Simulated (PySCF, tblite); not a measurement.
Isomers of C7H7N2 (doublet state), one GFN2-xTB conformer each. Single-point energies are computed at B3LYP/pcH-1 (PySCF, gas phase, no added dispersion term), electronic only. GFN2-xTB treats the open shell by occupation alone, and not every SCF solution was tested for stability.

Problem. Rank them by B3LYP/pcH-1 energy, lowest first (kcal/mol).
A. `[H]/[N:8]=[CH:7]\[c:6]1[cH:5][cH:4][cH:3][c:2]([NH:1])[cH:9]1` (doublet state) with H–N1–C2–C3 180°, C5–C6–C7–N8 5°
B. `[CH3:1][CH2:2][C@@H:3](/[C:4]=[CH:5]/[C:6]#[N:7])[C:8]#[N:9]` (doublet state) with C1–C2–C3–C4 176°, C2–C3–C4–C5 118°
C. `[H]/[N:6]=[C:5]/[C:4]1([C:7]#[N:8])[CH2:3][C:2](=[CH2:1])[CH2:9]1` (doublet state) with C3–C4–C5–N6 -130°
D. `[CH2:1]=[N:2][c:3]1[cH:4][cH:5][cH:6][cH:7][c:8]1[NH:9]` (doublet state) with C1–N2–C3–C4 141°, C7–C8–N9–H 173°
E. `[CH2:1][C:2]#[C:3][C@@H:4]([C:5]#[N:6])/[CH:7]=[N:8]/[CH3:9]` (doublet state) with C3–C4–C7–N8 124°
F. `[CH2:1][CH2:2][C@H:3]([C:4]#[N:5])/[CH:6]=[CH:7]\[C:8]#[N:9]` (doublet state) with H–C1–C2–C3 -96° and 76°, C1–C2–C3–C4 -171°, C2–C3–C6–C7 -86°

Solution. A (0.0), D (8.3), F (34.3), B (41.4), C (53.3), E (56.6).

As drawn, the lowest has an N–H bond, which the highest lacks. Neighbours under 5.0 kcal/mol apart ([H]/N=[C]/C1(C#N)CC(=C)C1 and [CH2]C#C[C@@H](C#N)/C=N/C) can change places with a better method, another conformer or zero-point energy. GFN2-xTB itself gives, in the same order: 9.0, 0.0, 59.4, 61.4, 54.8, 61.2. GFN2-xTB puts C=Nc1ccccc1[NH] lowest instead; measured from each level's own lowest isomer, the values differ by up to 25.1 kcal/mol ([CH2]C[C@H](C#N)/C=C\C#N: 59.4 against 34.3).

Problem. What happens when harmonic zero-point energies from GFN2-xTB frequencies are added?

Solution. 
| SMILES | ZPE (kcal/mol) | electronic (kcal/mol) | with ZPE (kcal/mol) |
| --- | --- | --- | --- |
| [H]/N=C\c1cccc([NH])c1 | 76.0 | 0.0 | 0.0 |
| C=Nc1ccccc1[NH] | 75.7 | 8.3 | 8.0 |
| [CH2]C[C@H](C#N)/C=C\C#N | 73.5 | 34.3 | 31.8 |
| CC[C@@H](/[C]=C/C#N)C#N | 74.2 | 41.4 | 39.6 |
| [H]/N=[C]/C1(C#N)CC(=C)C1 | 74.9 | 53.3 | 52.2 |
| [CH2]C#C[C@@H](C#N)/C=N/C | 72.2 | 56.6 | 52.8 |

The zero-point energies span 3.8 kcal/mol. The order is unchanged.

Problem. As an exercise, what shares would exp(−E/RT) give at 2000 K from these electronic energies alone (no entropy, no degeneracies)?

Solution. RT = 3.974 kcal/mol: [H]/N=C\c1cccc([NH])c1 88.9 %, C=Nc1ccccc1[NH] 11.1 %, [CH2]C[C@H](C#N)/C=C\C#N under 0.1 %, CC[C@@H](/[C]=C/C#N)C#N under 0.1 %, [H]/N=[C]/C1(C#N)CC(=C)C1 under 0.1 %, [CH2]C#C[C@@H](C#N)/C=N/C under 0.1 %.

Wall time of the runs with 16 atoms in the input: PySCF (6 runs), 75 s to 1.7 min each. They ran on one thread of Arm Neoverse V1 or Arm Neoverse V2. Each time covers all that its run computed. The hosts were shared with other jobs, which can slow a run.
